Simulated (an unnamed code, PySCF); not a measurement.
Gas-phase reaction R1 → P1, each structure at its B3LYP-D3(BJ)/def2-TZVP stationary point, reached from a drawn start; harmonic modes at that level show minima.
R1, F4H4 (SMILES F.F.F.F) (charge 0, multiplicity 1):
```xyz
8

F     -3.72537    -0.77747     0.00000
H     -2.98664    -0.20186     0.00000
F     -1.54008     0.71879     0.00000
H     -0.73576     0.22361     0.00000
F      0.68702    -0.58772     0.00000
H      1.50349    -0.11755     0.00000
F      3.00604     0.61961     0.00000
H      3.79129     0.12260     0.00000
```
P1, F4H4 (SMILES F.F.F.F) (charge 0, multiplicity 1):
```xyz
8

F      1.75993    -0.02414     0.00000
H      1.21944     0.77123     0.00000
F      0.02414     1.75993     0.00000
H     -0.77123     1.21944     0.00000
F     -1.75993     0.02414     0.00000
H     -1.21944    -0.77123     0.00000
F     -0.02414    -1.75993     0.00000
H      0.77123    -1.21944     0.00000
```

P less R. No zero-point or thermal terms. One arrangement of each flexible species, with no search for the lowest. No counterpoise correction.

Frozen-core correlation throughout.

The values were computed with the unnamed code; PySCF for the D3/D4 terms. No computed number here is a measurement.

| level | reaction energy (kcal/mol) |
|---|---|
| HF/aug-cc-pVTZ | -4.68 |
| BLYP-D4/def2-TZVPPD | -12.27 |
| revPBE-D4/def2-TZVPPD | -10.90 |
| B97M-V/def2-TZVPPD | -10.89 |
| PBE0-D4/def2-TZVPPD | -12.05 |
| BHLYP-D3(BJ)/def2-TZVPPD | -10.94 |
| MP2/aug-cc-pVDZ | -10.49 |
| MP2/aug-cc-pVTZ | -10.75 |
| CCSD(T)/aug-cc-pVTZ | (withheld) |

Question: What belongs in the gaps?

Answer: 
- CCSD(T)/aug-cc-pVTZ, reaction energy (kcal/mol): -10.66
